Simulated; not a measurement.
All-electron atom: Cf XXXII in [Kr] 4d10 4f14 5s2 5p5 (the NIST ground configuration).

All-electron calculation, Dirac Kohn-Sham, exchange-only PBE, spin-unpolarised, spherical densities, finite nucleus; open shells fill j = l - 1/2 first; Fermi nuclear charge, rms radius 5.84 fm (estimated from 0.836 A^(1/3) + 0.57 fm). Program: a radial shooting solver on a logarithmic mesh with Libxc functionals.

Energy parts (eV):
| part | energy |
|---|---|
| total | -888603.87 |
| kinetic | 1131017.88 |
| electron-nucleus | -2270201.62 |
| Hartree | 264128.42 |
| exchange | -13548.54 |

Orbitals (lengths in bohr, moments of r in powers of bohr; r(max) is where P^2 peaks):
\begin{tabular}{lrrrrr}
orbital & occ. & eigenvalue (eV) & r(max) & <r^2> & <1/r> \\ \hline
1s1/2 & 2 & -136029.0 & 0.007213 & 0.0002182 & 137.7 \\
2s1/2 & 2 & -26776.56 & 0.04398 & 0.003176 & 35.37 \\
2p1/2 & 2 & -25945.08 & 0.03075 & 0.002151 & 35.41 \\
2p3/2 & 4 & -20677.49 & 0.04049 & 0.003307 & 24.53 \\
3s1/2 & 2 & -7556.465 & 0.1245 & 0.02056 & 12.79 \\
3p1/2 & 2 & -7169.641 & 0.1147 & 0.01831 & 12.71 \\
3p3/2 & 4 & -5932.496 & 0.1338 & 0.02432 & 9.825 \\
3d3/2 & 4 & -5321.736 & 0.1023 & 0.01807 & 9.730 \\
3d5/2 & 6 & -5079.898 & 0.1073 & 0.01965 & 9.188 \\
4s1/2 & 2 & -2627.192 & 0.2754 & 0.09305 & 5.526 \\
4p1/2 & 2 & -2447.561 & 0.2704 & 0.09174 & 5.425 \\
4p3/2 & 4 & -2109.091 & 0.3063 & 0.1167 & 4.438 \\
4d3/2 & 4 & -1824.253 & 0.2926 & 0.1131 & 4.273 \\
4d5/2 & 6 & -1762.698 & 0.3025 & 0.1205 & 4.084 \\
4f5/2 & 6 & -1388.682 & 0.2519 & 0.1074 & 3.859 \\
4f7/2 & 8 & -1371.396 & 0.2561 & 0.1107 & 3.789 \\
5s1/2 & 2 & -1205.738 & 0.5469 & 0.3434 & 2.676 \\
5p1/2 & 2 & -1127.766 & 0.5549 & 0.3570 & 2.593 \\
5p3/2 & 3 & -1022.239 & 0.6148 & 0.4311 & 2.249 \\
\end{tabular}

The highest occupied level is 5p3/2 at -1022.2 eV. For comparison, the ionisation energy in NIST's Atomic Spectra Database is 1050 eV (theoretical). In exact Kohn-Sham theory the highest level is minus the ionisation energy, but local and semilocal functionals leave it too shallow, through self-interaction and a potential that decays too fast; potentials with the right tail come closer. The electron density at the nucleus is 1.028e+07 e/bohr^3.

Beside tabulated values, note that spin-unpolarised runs miss the spin-polarisation part of the exchange energy of open shells.

Run time: the calculation behind this took 0.13 s (wall time) on one thread (processor not recorded).
